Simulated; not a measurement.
Cd II, configuration [Kr] 4d10 5d1 (not the ground configuration). Calculated with a radial shooting solver on a logarithmic mesh with Libxc functionals: Dirac Kohn-Sham, PBE, spin-unpolarised, spherical densities, point nucleus; open shells fill j = l - 1/2 first.

Normalised radial functions P(r) = r R(r) (large component), r in bohr:

r           4s1/2    4p3/2    5p1/2
0.002267   0.0992   0.0028   0.0016
0.003606   0.1429   0.0068   0.0032
0.005781   0.1977   0.0163   0.0065
0.009194   0.2516   0.0375   0.0133
0.01462    0.2770   0.0819   0.0267
0.02326    0.2196   0.1651   0.0504
0.03699    0.0189   0.2913   0.0844
0.0593    -0.3019   0.4070   0.1115
0.09431   -0.4496   0.3326   0.0823
0.15      -0.0278  -0.1066  -0.0439
0.2385     0.6443  -0.6053  -0.1667
0.3824     0.2780  -0.2753  -0.0431
0.6082    -0.9624   0.7991   0.2376
0.9673    -1.1174   1.1172   0.1599
1.538     -0.3779   0.5080  -0.3097
2.466     -0.0356   0.0795  -0.6185
3.923     -0.0006   0.0032  -0.4620
6.239     0.0000   0.0000  -0.1519
9.922     0.0000   0.0000  -0.0132
15.91     0.0000   0.0000  -0.0001

4s1/2: eigenvalue -119.37 eV, 3 radial nodes at r = 0.0381, 0.153, 0.426 bohr, <r> = 0.880 bohr, 90 % of the charge inside 1.28 bohr. 4p3/2: eigenvalue -78.682 eV, 2 radial nodes at r = 0.138, 0.434 bohr, <r> = 0.970 bohr, 90 % of the charge inside 1.43 bohr. 5p1/2 (empty): eigenvalue -10.250 eV, 3 radial nodes at r = 0.132, 0.410, 1.15 bohr, <r> = 3.17 bohr, 90 % of the charge inside 4.78 bohr.

The run behind this took 0.15 s (wall time) on one thread (processor not recorded).
